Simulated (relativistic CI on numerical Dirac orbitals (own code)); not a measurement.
# Calculated levels, Ts LXXIX

Method of calculation: Dirac-Coulomb-Breit CI, separate exchange-only KLI orbitals for each configuration, model QED, unscaled Slater integrals (own radial code, finite nucleus).

Configuration list (outside the closed core [Ar] 3d10): 4s²4p⁶4d³, 4s²4p⁶4d²4f, 4s²4p⁵4d⁴, 4s4p⁶4d⁴, 4s4p⁶4d³4f, 4s²4p⁶4d4f5s, 4s²4p⁶4d²5s, 4s²4p⁶4d²5p, 4s²4p⁵4d³5s, 4s²4p⁶4d²5d, 4s²4p⁶4d4f², 4s²4p⁶4f³, 4s4p⁶4d4f³, 4s²4p⁶4f²5s, 4s²4p⁶4f²5p, 4s²4p⁶4d5s², 4s²4p⁶4f5s², 4s4p⁶4d4f5s², 4s²4p⁶5s²5p. Double excitations out of closed p, d and f shells are left out; levels of such configurations are missing from the list, as are those of other unlisted configurations, and high levels can miss mixing partners. These lack a partner that the ground configuration has and come out too high: 4s²4p⁵4d³5s, 4s²4p⁶4d²5d.

The lowest level is 4s²4p⁶4d³ ²D3/2, with 44 % of that term; Hund's rules for 4s²4p⁶4d³ give ⁴F with J = 3/2, of which the calculation keeps J, while another term leads.

```csv
No.,Configuration,Term,J,E (10³ cm⁻¹),%,Lifetime (s),jj configuration (%)
1,4s²4p⁶4d³,²D,3/2,0.0,44,,4d3/2^3 (100)
2,4s²4p⁶4d³,⁴F,5/2,1548.1,76,1.33e-08,4d3/2^2 4d5/2 (100)
3,4s²4p⁶4d³,⁴P,3/2,1579.6,38,1.72e-08,4d3/2^2 4d5/2 (100)
4,4s²4p⁶4d³,²H,9/2,1611.3,51,,4d3/2^2 4d5/2 (100)
5,4s²4p⁶4d³,⁴P,1/2,1614.4,55,4.66e-08,4d3/2^2 4d5/2 (100)
6,4s²4p⁶4d³,²G,7/2,1616.4,51,4.77e-06,4d3/2^2 4d5/2 (100)
7,4s²4p⁶4d³,²D,5/2,1768.5,55,2.47e-07,4d3/2^2 4d5/2 (100)
8,4p⁵4d⁴(1S),²P°,3/2,2717.2,21,1.64e-11,4p3/2^3 4d3/2^4 (99)
9,4s²4p⁶4d³,⁴F,7/2,3147.7,75,8.21e-09,4d3/2 4d5/2^2 (100)
10,4s²4p⁶4d³,⁴F,9/2,3183.2,46,1.37e-08,4d3/2 4d5/2^2 (100)
11,4s²4p⁶4d³,⁴P,3/2,3206.7,39,7.85e-09,4d3/2 4d5/2^2 (100)
12,4s²4p⁶4d³,⁴P,5/2,3226.3,50,1.28e-08,4d3/2 4d5/2^2 (100)
13,4s²4p⁶4d³,²P,1/2,3226.4,55,1.13e-08,4d3/2 4d5/2^2 (100)
14,4s²4p⁶4d³,²H,11/2,3241.1,100,3.75e-08,4d3/2 4d5/2^2 (100)
15,4s²4p⁶4d³,²F,7/2,3290.2,71,2.95e-08,4d3/2 4d5/2^2 (100)
16,4s²4p⁶4d³,²F,5/2,3295.9,48,2.20e-08,4d3/2 4d5/2^2 (100)
17,4s²4p⁶4d³,²D,3/2,3418.2,86,1.94e-08,4d3/2 4d5/2^2 (100)
18,4p⁵4d⁴(3P),⁴D°,5/2,4210.5,30,1.87e-11,4p3/2^3 4d3/2^3 4d5/2 (99)
19,4p⁵4d⁴(5D),⁴P°,1/2,4265.8,27,1.08e-11,4p3/2^3 4d3/2^3 4d5/2 (100)
20,4p⁵4d⁴(3P),²D°,3/2,4273.1,26,2.19e-11,4p3/2^3 4d3/2^3 4d5/2 (99)
21,4p⁵4d⁴(1D),²F°,7/2,4275.9,26,2.28e-11,4p3/2^3 4d3/2^3 4d5/2 (98)
22,4p⁵4d⁴(3F),⁴F°,9/2,4276.9,26,2.31e-11,4p3/2^3 4d3/2^3 4d5/2 (99)
23,4p⁵4d⁴(1G),²H°,11/2,4306.3,32,4.80e-11,4p3/2^3 4d3/2^3 4d5/2 (99)
24,4s²4p⁵4d⁴,²F°,7/2,4329.4,22,1.32e-11,4p3/2^3 4d3/2^3 4d5/2 (99)
25,4p⁵4d⁴(1G),²F°,5/2,4358.9,25,1.19e-11,4p3/2^3 4d3/2^3 4d5/2 (97)
26,4p⁵4d⁴(3F),⁴D°,3/2,4400.7,20,1.15e-11,4p3/2^3 4d3/2^3 4d5/2 (98)
27,4p⁵4d⁴(3F),⁴D°,5/2,4407.9,21,6.36e-12,4p3/2^3 4d3/2^3 4d5/2 (94)
28,4p⁵4d⁴(3F),²G°,9/2,4427.3,33,3.86e-11,4p3/2^3 4d3/2^3 4d5/2 (99)
29,4p⁵4d⁴(1G),²F°,5/2,4443.8,24,1.48e-12,4p3/2^3 4d3/2^3 4d5/2 (71)
30,4p⁵4d⁴(1F),²F°,7/2,4452.6,26,2.25e-11,4p3/2^3 4d3/2^3 4d5/2 (99)
```

Energies count from the lowest computed level; ° marks odd parity; lifetimes are radiative, by E1, M1, E2, M2, E3 decay to levels of this space only; some are left blank where a channel outside the calculation adds to the decay or the decay crosses a small, uncertain gap. Percentages are summed over parent terms; the parents shown are those of the largest component, closed shells are left out there. Filled j subshells are mostly left out of the jj labels.

The mean weight of the leading LS term, summed over parents, in these 30 levels is 43 %, and that of the leading jj configuration (from the same eigenvectors) 98 %, so jj coupling describes them better and the LS labels are nominal.

At this charge energies of transitions that change n are usually good to better than 1 %, and those within a shell (Δn = 0) to a few per cent.

LS names give the leading component of a level, which can be under half, so a name can repeat, a term be missing and a line seem to break the LS rules.

Run time: the calculation behind this took 2.1 s (wall time) on one thread of Intel Xeon Platinum 8375C (Ice Lake). The host was shared with other jobs, which can slow a run.
